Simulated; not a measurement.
Results of a calculation; reference values are marked as such.
Question: Ra III, 86 electrons, occupied as [Hg] 7s2 6p(up 2, down 2) (spins set by hand, not the high-spin state). Code: a radial shooting solver on a logarithmic mesh with Libxc functionals. Model: scalar-relativistic Kohn-Sham, PBE, spin-polarised, spherical densities, point nucleus. Some entries of the table are withheld. Estimate them.

orbital  occ.  eigenvalue (eV)  <r> (bohr)  <1/r> (bohr^-1)
1s          2        -104266.1     0.01455              (1)
2s          2        -19179.21     0.06116            26.77
2p          6        -16155.03     0.05640            22.83
3s          2        -4773.762      0.1578            9.896
3p          6        -3924.612      0.1611            8.773
3d         10        -3139.412      0.1463            8.180
4s          2        -1187.520      0.3437            4.298
4p          6        -909.8151      0.3687            3.815
4d         10              (2)      0.3842            3.443
4f         14        -294.0940      0.3876            3.087
5s          2              (3)      0.7312            1.893
5p          6        -180.9602      0.8250            1.634
5d         10         -90.3685      0.9916            1.326
6s          2         -54.5600       1.633           0.8003
6p          4         -34.8229       1.979           0.6492
7s          2         -15.6968       3.658           0.3465

Answer: 
(1) 1s <1/r> (bohr^-1): 113.8
(2) 4d eigenvalue (eV): -613.9059
(3) 5s eigenvalue (eV): -263.8519

Timing: the run behind this took 0.36 s (wall time) on one thread (processor not recorded).
